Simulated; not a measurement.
Problem. Species: Pa. Configuration: [Rn] 5f2 7s2 7p1 (not the ground configuration). Method: scalar-relativistic Kohn-Sham, PBEsol, spin-polarised, spherical densities, finite nucleus; open shells are filled with parallel spins first (spin-orbit coupling, left out, can overturn this in heavy ions); Fermi nuclear charge, rms radius 5.6995 fm; computed with a radial shooting solver on a logarithmic mesh with Libxc functionals. Some entries of the table are withheld. Estimate them.

orbital,occ.,eigenvalue (hartree),<r^2> (bohr^2)
1s up,1,-4147.319,0.0002703
1s down,1,-4147.318,0.0002703
2s up,1,-772.3803,0.004043
2s down,1,-772.3801,0.004043
2p up,3,-644.6281,0.003592
2p down,3,-644.6279,0.003592
3s up,1,-194.3257,0.02589
3s down,1,-194.3201,0.02589
3p up,3,-158.7394,0.02764
3p down,3,-158.7337,0.02763
3d up,5,-127.2129,0.02299
3d down,5,-127.2083,0.02299
4s up,1,-49.18693,0.1199
4s down,1,-49.18293,0.1199
4p up,3,-37.54877,0.1396
4p down,3,-37.54530,0.1396
4d up,5,-25.62053,0.1527
4d down,5,-25.61678,0.1527
4f up,7,-12.90907,0.1539
4f down,7,-12.90340,0.1539
5s up,1,-10.90316,0.5205
5s down,1,-10.88361,0.5196
5p up,3,-7.33032,0.6627
5p down,3,-7.30387,0.6611
5d up,5,-3.52146,0.9360
5d down,5,-3.48657,0.9330
6s up,1,-1.78339,2.528
6s down,1,-1.74154,2.543
6p up,3,-0.92187,3.829
6p down,3,-0.88779,3.876
7s up,1,-0.20595,(1)
5f up,2,(2),3.033
7s down,1,-0.18510,(3)
5f down,0,(4),3.154
7p up,1,(5),33.83
7p down,0,(6),35.37

Solution. 
(1) 7s up <r^2> (bohr^2): 17.58
(2) 5f up eigenvalue (hartree): -0.18724
(3) 7s down <r^2> (bohr^2): 17.53
(4) 5f down eigenvalue (hartree): -0.14874
(5) 7p up eigenvalue (hartree): -0.07988
(6) 7p down eigenvalue (hartree): -0.05823

Run time: the calculation behind this took 0.36 s of wall time on one thread (processor not recorded).
